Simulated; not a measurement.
This geometry of C$_{3}$H$_{7}$AlFNO (14 atoms, charge 0, multiplicity 1) is a first-order saddle point.

All numbers below come from RKS PBE/STO-3G.

```xyz
14
Properties=species:S:1:pos:R:3
C -0.416 -1.205 1.412
C 0.231 -0.883 0.014
F 1.651 -0.911 0.105
N -0.122 0.501 -0.489
Al 0.985 1.803 0.072
C -0.858 0.482 -1.737
O -1.317 -0.561 -2.287
H -0.140 -2.227 1.733
H -1.517 -1.143 1.329
H -0.070 -0.484 2.176
H -0.162 -1.600 -0.772
H 1.707 1.610 1.381
H 0.995 3.052 -0.773
H -0.979 1.536 -2.135
```

Q: Which two structures does it join? (They come from a converged band through this point; their orientation in space is the band's.)

A: Bonds formed: F3–Al5.

First end point:

```xyz
14
Properties=species:S:1:pos:R:3
C -0.374 -1.142 1.423
C 0.238 -0.975 -0.020
F 1.613 -1.297 -0.011
N 0.043 0.438 -0.551
Al 0.868 1.875 0.130
C -0.737 0.456 -1.773
O -1.257 -0.563 -2.313
H -0.232 -2.181 1.775
H -1.458 -0.922 1.396
H 0.117 -0.455 2.138
H -0.333 -1.614 -0.765
H 1.683 1.670 1.381
H 0.641 3.166 -0.614
H -0.824 1.516 -2.167
```

Last end point:

```xyz
14
Properties=species:S:1:pos:R:3
C -0.364 -1.250 1.407
C 0.072 -0.696 0.017
F 1.550 -0.341 0.144
N -0.455 0.627 -0.384
Al 1.137 1.507 0.096
C -1.025 0.560 -1.724
O -1.319 -0.514 -2.328
H 0.239 -2.137 1.681
H -1.427 -1.550 1.340
H -0.261 -0.475 2.190
H -0.072 -1.449 -0.816
H 1.229 1.925 1.542
H 1.905 2.159 -1.026
H -1.223 1.605 -2.112
```

Q: How far does it lie above each of them?

A: 0.029 eV above the first and 0.927 eV above the second. This is the barrier of this one path; another mechanism may lie lower. Limits of this set-up: minimal basis.

Time of the run: 8.3 min on 1 thread of Arm Neoverse V1 (shared host), peak memory 0.11 GiB.
